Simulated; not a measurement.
All-electron atom: Ir XII in [Kr] 4d10 4f14 5s2 5p2 5d2 (not the ground configuration).

All-electron calculation, non-relativistic Kohn-Sham, B86b exchange with PBE correlation, spin-polarised, spherical densities, point nucleus; open shells are filled with parallel spins first (spin-orbit coupling, left out, can overturn this in heavy ions); relativity is left out, which matters for an element this heavy. Program: a radial shooting solver on a logarithmic mesh with Libxc functionals.

Energy parts (eV):
part                       energy
total                  -456390.31
kinetic                 456287.47
electron-nucleus      -1073753.47
Hartree                 169830.73
exchange-correlation     -8755.05

Orbitals (lengths in bohr, moments of r in powers of bohr; <r^-3> diverges for s and p1/2; r(max) is where P^2 peaks):
| orbital | occ. | eigenvalue (eV) | <r^2> | r(max) | <r^-3> |
|---|---|---|---|---|---|
| 1s up | 1 | -69475.79 | 0.0005168 | 0.01305 | - |
| 1s down | 1 | -69475.51 | 0.0005168 | 0.01305 | - |
| 2s up | 1 | -11693.67 | 0.008058 | 0.07099 | - |
| 2s down | 1 | -11693.24 | 0.008058 | 0.07099 | - |
| 2p up | 3 | -11237.81 | 0.005949 | 0.05508 | 16090 |
| 2p down | 3 | -11237.35 | 0.005949 | 0.05508 | 16090 |
| 3s up | 1 | -2862.217 | 0.05012 | 0.1944 | - |
| 3s down | 1 | -2861.959 | 0.05012 | 0.1944 | - |
| 3p up | 3 | -2648.707 | 0.04622 | 0.1829 | 3480 |
| 3p down | 3 | -2648.399 | 0.04622 | 0.1829 | 3480 |
| 3d up | 5 | -2250.616 | 0.03573 | 0.1440 | 617.8 |
| 3d down | 5 | -2250.225 | 0.03573 | 0.1440 | 617.7 |
| 4s up | 1 | -747.6400 | 0.2422 | 0.4349 | - |
| 4s down | 1 | -747.0247 | 0.2419 | 0.4349 | - |
| 4p up | 3 | -656.5468 | 0.2493 | 0.4346 | 810.9 |
| 4p down | 3 | -655.8738 | 0.2489 | 0.4347 | 811.1 |
| 4d up | 5 | -489.5817 | 0.2648 | 0.4284 | 126.4 |
| 4d down | 5 | -488.7767 | 0.2637 | 0.4285 | 126.6 |
| 4f up | 7 | -267.3393 | 0.3126 | 0.3878 | 26.72 |
| 4f down | 7 | -266.1935 | 0.3073 | 0.3875 | 26.96 |
| 5s up | 1 | -259.5867 | 1.114 | 0.9479 | - |
| 5s down | 1 | -253.9625 | 1.109 | 0.9421 | - |
| 5p up | 2 | -228.2541 | 1.241 | 0.9930 | 168.8 |
| 5p down | 0 | -222.4783 | 1.240 | 0.9873 | 171.1 |
| 5d up | 2 | -174.9598 | 1.590 | 1.107 | 22.64 |
| 5d down | 0 | -169.2004 | 1.608 | 1.105 | 22.55 |
| 5f up | 0 | -115.5742 | 2.596 | 1.396 | 4.035 |
| 5f down | 0 | -110.8346 | 2.700 | 1.420 | 3.755 |
| 6s up | 0 | -129.5502 | 3.747 | 1.834 | - |
| 6s down | 0 | -126.3008 | 3.804 | 1.841 | - |
| 6p up | 0 | -116.9113 | 4.228 | 1.950 | 59.84 |
| 6p down | 0 | -113.8375 | 4.304 | 1.960 | 58.98 |
| 6d up | 0 | -95.3732 | 5.449 | 2.223 | 8.515 |

The highest occupied level is 5d up at -174.96 eV. The configuration is held as typed, so some empty levels lie below it. The electron density at the nucleus is 3.274e+05 e/bohr^3. Spin moment in Bohr magnetons: 4. Virial ratio -V/T = 2.00023.

The calculation behind this took 0.23 s of wall time on one thread of Arm Neoverse V2. The host was shared with other jobs, which can slow a run.
